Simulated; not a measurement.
Results of a calculation; reference values are marked as such.
Ac, configuration [Rn] 6d1 7s2 (the NIST ground configuration).

Level of theory: scalar-relativistic Kohn-Sham, LDA (Slater exchange, Perdew-Wang correlation), spin-unpolarised, spherical densities, finite nucleus; Fermi nuclear charge, rms radius 5.6697 fm (a radial shooting solver on a logarithmic mesh with Libxc functionals).

Energy parts (hartree):
total: -25678.4594
kinetic: 29766.4074
electron-nucleus: -64647.4039
Hartree: 9634.2453
exchange-correlation: -431.7082

Orbitals (lengths in bohr, moments of r in powers of bohr):
orbital	occ.	eigenvalue (hartree)	<r^4>
1s	2	-3928.849	2.339e-07
2s	2	-725.4423	0.00003254
2p	6	-609.8482	0.00002866
3s	2	-180.9014	0.001152
3p	6	-148.5126	0.001341
3d	10	-118.8229	0.001032
4s	2	-44.91335	0.02381
4p	6	-34.31132	0.03263
4d	10	-23.11734	0.04167
4f	14	-11.06539	0.05187
5s	2	-9.64847	0.4571
5p	6	-6.43608	0.7591
5d	10	-2.94741	1.690
6s	2	-1.49839	11.72
6p	6	-0.74458	29.15
7s	2	-0.14998	669.3
6d	1	-0.08739	425.4

The highest occupied level is 6d at -2.378 eV. For comparison, the ionisation energy in NIST's Atomic Spectra Database is 5.380 eV (measured). In exact Kohn-Sham theory the highest level is minus the ionisation energy, but local and semilocal functionals leave it too shallow, through self-interaction and a potential that decays too fast; potentials with the right tail come closer. The electron density at the nucleus is 5.286e+06 e/bohr^3 (large components only). Summed over all electrons, <r^2> = 110.5 bohr^2, which gives a Langevin (diamagnetic) susceptibility term of -87.5 x 10^-6 cm^3/mol. The density falls to 0.001 e/bohr^3 at r = 5.53 bohr.

Beside tabulated values, note that spin-unpolarised runs miss the spin-polarisation part of the exchange energy of open shells, and scalar-relativistic runs lack spin-orbit coupling.

Cost: the calculation behind this took 0.17 s on one thread (processor not recorded).
